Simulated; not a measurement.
`C[SiH](O)S[SiH3]` + HBr → `C[SiH](O)Br` + `[SiH3]S`  (ligand exchange at the Si–S bond)

Calculated with an electronic-structure code (gas phase, PBE0-D4/def2-TZVP geometries, no zero-point term in ΔE). CCSD(T)/CBS adds triple-zeta CCSD(T) − MP2 to the extrapolated MP2 energy (def2 sets, frozen cores). DFT in def2-TZVPP. B3LYP here is the variant with VWN-RPA as its local correlation; programs differ in this. HSE06 is defined as in plane-wave codes. For Br outer-core shells are correlated without core-valence functions, which leaves a few kJ/mol of doubt a bond. Scalar relativity is left out up to krypton. One conformer a species, not always the lowest.

```tsv
level	ΔE (kJ/mol)	difference from CCSD(T)/CBS
LDA (SPW92)	-25.4	5.6
revPBE-D4	-22.2	8.8
BLYP-D4	-26.5	4.5
r2SCAN-D4	-29.3	1.7
B97M-V	-27.5	3.5
PBE0-D4	-27.6	3.4
B3LYP-D4	-29.0	2.0
r2SCANh-D4	-29.9	1.1
r2SCAN0-D4	-30.7	0.3
HSE06-D4	-27.9	3.1
BHLYP-D4	-31.9	-0.9
CAM-B3LYP-D4	-31.2	-0.2
ωB97X-V	-31.0	0.0
B2PLYP	-34.6	-3.6
PBE-QIDH	-31.2	-0.2
revPBE	-34.1	-3.1
BLYP	-37.9	-6.9
r2SCAN	-31.2	-0.2
PBE0	-32.9	-1.9
B3LYP	-38.2	-7.2
r2SCANh	-31.9	-0.9
r2SCAN0	-32.9	-1.9
BHLYP	-39.8	-8.8
CAM-B3LYP	-36.8	-5.8
LC-ωPBE	-31.9	-0.9
RPA@PBE/def2-TZVPP	-28.4	2.6
HF/def2-SVP	-39.8	-8.8
MP2/def2-SVP	-27.0	4.0
CCSD/def2-SVP	-28.0	3.0
CCSD(T)/def2-SVP	-25.8	5.2
HF/def2-TZVPP	-46.2	-15.2
MP2/def2-TZVPP	-28.5	2.5
CCSD/def2-TZVPP	-31.9	-0.9
CCSD(T)/def2-TZVPP	-28.8	2.2
HF/def2-QZVPP	-46.3	-15.3
MP2/def2-QZVPP	-29.8	1.2
SCS-MP2/def2-QZVPP	-32.3	-1.3
HF/CBS(def2)	-46.3	-15.3
MP2/CBS(def2)	-30.7	0.3
CCSD/CBS(def2)	-34.1	-3.1
CCSD(T)/CBS	-31.0	0
```

Largest T1 diagnostic among the species: 0.011.

The D4 term adds +9.2 kJ/mol with B3LYP and +5.3 kJ/mol with PBE0; it sums over pairs of atoms, weighted by their polarisabilities, and B3LYP, whose exchange is more repulsive, gets the larger term. At CCSD(T), def2-SVP lies +5.2 kJ/mol from the extrapolated value and def2-TZVPP +2.2 kJ/mol. Leaving LDA and LC-ωPBE aside and taking each functional with its dispersion term where it has one, the values spread over 12.4 kJ/mol, from B2PLYP to revPBE-D4. LDA lies +5.9 kJ/mol from PBE without D4.

CCSD(T)/CBS has its own doubt, a few kJ/mol and more with outer-core shells, so smaller differences from it don't rank the levels.

Wall times of runs on species here (2 to 13 atoms): BLYP-D4/def2-TZVPP single point (4 runs), 0.44 to 1.5 s each on 2 to 4 threads; LC-wPBE/def2-TZVPP single point (2 runs), 0.55 to 2.1 s each on 2 to 4 threads; HSE06-D4/def2-TZVPP single point, 1.8 s on 2 threads; r2SCANh-D4/def2-TZVPP single point (4 runs), 0.85 to 3.5 s each on 2 to 4 threads; MP2/def2-QZVPP single point (3 runs), 5.5 to 19 s each on 2 to 4 threads; PBE0-D4/def2-TZVP vibrational analysis (4 runs), 3.5 s to 2.1 min each on 2 to 4 threads. They ran on various AMD EPYC and Intel Xeon processors (where recorded). Some hosts were shared, so the times are rough. The program was a development build.
